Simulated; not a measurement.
Reactions of `B[Se][AlH][CH3]`.

Computed with an electronic-structure code on PBE0-D4/def2-TZVP structures; ΔE is electronic, products minus reactants. CCSD(T)/CBS adds triple-zeta CCSD(T) − MP2 to the extrapolated MP2 energy (def2 sets, frozen cores). This one scheme is used for every species. def2 core potentials past Kr. For Ge, I, Se, Te outer-core shells are correlated without core-valence functions, which leaves a few kJ/mol of doubt a bond. Scalar relativity is left out up to krypton. Each species was taken in one conformer, which may not be the lowest. Close contacts that the SMILES don't draw, and that count in the energies: H···Al 1.94 Å in `B[Se][AlH][CH3]`.

(1) Order these by ΔE at CCSD(T)/CBS, lowest first. (Best estimate.)
A. `B[Se][AlH][CH3]` + CH₄ → `B[Se]C` + `[CH3][AlH2]`
B. `B[Se][AlH][CH3]` + `C[SiH2][Te][SiH3]` → `[CH3][AlH][Te][SiH3]` + `B[Se][SiH2]C`
C. `B[Se][AlH][CH3]` + HI → `[CH3][AlH][I]` + `B[SeH]`
D. `B[Se][AlH][CH3]` + `C=C(C)C=O` → `C=[C](C)[AlH][CH3]` + `B[Se]C=O`
E. `B[Se][AlH][CH3]` + `O=C=N[SiH2]F` → `[CH3][AlH][N]=C=O` + `B[Se][SiH2]F`
F. `B[Se][AlH][CH3]` + `NC(O)O` → `B[Se]C(N)O` + `[CH3][AlH][OH]`
G. `B[Se][AlH][CH3]` + `C[SiH2][GeH3]` → `B[Se][SiH2]C` + `[CH3][AlH][GeH3]`
H. `B[Se][AlH][CH3]` + `F[SiH3]` → `B[Se][SiH2]F` + `[CH3][AlH2]`

Largest T1 diagnostic: 0.016, for `B[Se]C=O`.

## Answers

(1) C (-0.37 eV), F (-0.09 eV), B (+0.04 eV), E (+0.20 eV), G (+0.58 eV), H (+0.76 eV), D (+1.54 eV), A (+1.89 eV).

Wall-clock times of runs on species here (2 to 14 atoms): PBE0-D4/def2-TZVP relaxation (22 runs), 0.85 s to 1.8 min each; PBE0-D4/def2-TZVP vibrational analysis (16 runs), 1.7 s to 3.3 min each. They ran on 2 to 4 threads of various Arm Neoverse and Intel Xeon processors (where recorded). Some hosts were shared with other jobs. The program was a development build.
